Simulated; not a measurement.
Harmonic frequencies (cm⁻¹) at PBE0-D4/def2-TZVP from the program: 67, 114, 135, 200, 297, 405, 472, 475, 576, 633, 647, 711, 769, 827, 852, 862, 883, 886, 1052, 1343, 1446, 2132, 2165, 2612, 2699, 3114, 3177.

Each molecule was computed in one conformer, which needn't be the lowest.

**Question.** Which molecule is it?
A. `SB[B]1[CH2][GeH2]1`
B. `[BH2][GeH2][BH]N`
C. `C=C(O)S[SiH3]`
D. `[AlH2][O][GaH][SiH3]`

**Answer.** A.

Wall-clock times of runs on species here: PBE0-D4/def2-TZVP vibrational analysis (4 runs), 86 s to 3.3 min each. They ran on 4 threads of various Arm Neoverse and Intel Xeon processors (where recorded). Some shared hosts; development build.
